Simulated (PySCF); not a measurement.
Intended: C$_{3}$H$_{10}$OSi, charge -1, doublet, at a GFN2-xTB geometry (a state made from the parent by changing its charge; the spin is typed, not shown lowest) (in this run its highest filled SCF level lies above zero, so its values depend strongly on the basis, on diffuse functions most of all), HF/STO-3G (PySCF).

Input for PySCF:
```python
from pyscf import gto, scf

mol = gto.M(
    atom='''
C     0.25810500    1.61005659   -1.27897079
Si   -0.12363230   -0.09155022   -0.29900619
C    -0.73203227   -1.88819897    0.47322274
C     1.69252362   -0.29976757    0.36371436
O    -1.09534832    0.79712445    0.79603221
H     0.96028164    1.45565335   -2.09936028
H     0.69243198    2.35867756   -0.61303408
H    -0.64626722    2.04413102   -1.70290150
H    -0.51617590   -1.96135055    1.54630561
H    -0.23942836   -2.73445673   -0.00574898
H    -1.80812858   -2.03778082    0.35411092
H     2.42167298    0.09159140   -0.34512197
H     1.84613086    0.23840435    1.30320670
H     1.95014350   -1.34242788    0.54781154
H    -1.47860015    0.25972567    1.48476329
''',
    basis='sto-3g',
    charge=-1,
    spin=1,
    verbose=5,
)

mf = scf.UHF(mol)
mf.kernel
print('E =', mf.e_tot)
```

It wrote (shortened):

```
                                6.4436083         0.44463454
[INPUT] 0    0    [3    /1   ]  5.0331513         -0.09996723
                                1.1695961         0.39951283
                                0.380389          0.70011547
[INPUT] 1    0    [3    /1   ]  5.0331513         0.15591627
                                1.1695961         0.60768372
                                0.380389          0.39195739
[INPUT] C
[INPUT] 0    0    [3    /1   ]  71.616837         0.15432897
                                13.045096         0.53532814
                                3.5305122         0.44463454
[INPUT] 0    0    [3    /1   ]  2.9412494         -0.09996723
                                0.6834831         0.39951283
                                0.2222899         0.70011547
[INPUT] 1    0    [3    /1   ]  2.9412494         0.15591627
                                0.6834831         0.60768372
                                0.2222899         0.39195739
[INPUT] H
[INPUT] 0    0    [3    /1   ]  3.42525091        0.15432897
                                0.62391373        0.53532814
                                0.1688554         0.44463454
[INPUT] Si
[INPUT] 0    0    [3    /1   ]  407.7975514       0.1543289673
                                74.28083305       0.5353281423
                                20.10329229       0.4446345422
[INPUT] 0    0    [3    /1   ]  23.19365606       -0.09996722919
                                5.389706871       0.3995128261
                                1.752899952       0.7001154689
[INPUT] 0    0    [3    /1   ]  1.478740622       -0.219620369
                                0.4125648801      0.2255954336
                                0.1614750979      0.900398426
[INPUT] 1    0    [3    /1   ]  23.19365606       0.155916275
                                5.389706871       0.6076837186
                                1.752899952       0.3919573931
[INPUT] 1    0    [3    /1   ]  1.478740622       0.01058760429
                                0.4125648801      0.5951670053
                                0.1614750979      0.462001012

nuclear repulsion = 244.618617682887
number of shells = 27
number of NR pGTOs = 117
number of NR cGTOs = 39
basis = sto-3g
ecp = {}
E = 0
```

**Question.** Why isn't this the intended calculation, and what should change?

**Answer.** mf.kernel was named but not called. No SCF is run; the script ends without an error and prints an energy of 0. Mend: mf.kernel().
```diff
 mf = scf.UHF(mol)
-mf.kernel
-print('E =', mf.e_tot)
+mf.kernel()
```
The mended run converges to -477.27659 Eh.
